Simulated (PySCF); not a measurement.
C2H6FNOSi, singlet, at a GFN2-xTB geometry.

Here is a job for PySCF.
```python
from pyscf import gto, scf
from pyscf.prop import polarizability

mol = gto.M(
    atom='''
C     2.26828637   -0.16926553    0.99428596
C     1.45041006   -0.52835949    0.01794842
Si   -0.33954039    0.00629151   -0.15932796
N    -0.59233750    1.46808897    0.70725835
O    -1.44814340   -1.09301857    0.27869497
F    -0.65344004    0.11894460   -1.73986948
H     1.94831851    0.48867986    1.78575459
H     3.29070913   -0.51132531    1.04840970
H     1.83055357   -1.19030459   -0.75078883
H    -1.53077446    1.82863993    0.77580040
H     0.05793048    2.22551423    0.58531108
H    -1.54288027   -1.34651068    1.19115558
''',
    basis='6-31g',
    verbose=4,
)

mf = scf.RHF(mol)
mf.kernel()
alpha = mf.Polarizability().polarizability()[2, 2]
print('alpha_zz =', alpha)
```

Q: Give the number of basis functions at the level HF/6-31G, polarisability run with PySCF.

A: 70

Q: Estimate the Mulliken (on the basis functions themselves) charges in atom order that HF/6-31G, polarisability returns for this input.

A: C1 -0.29, C2 -0.61, Si3 1.84, N4 -1.17, O5 -0.95, F6 -0.58, H7 0.18, H8 0.18, H9 0.20, H10 0.37, H11 0.37, H12 0.45

Q: What is the computed HOMO energy (HF/6-31G, polarisability)?

A: -10.88 eV
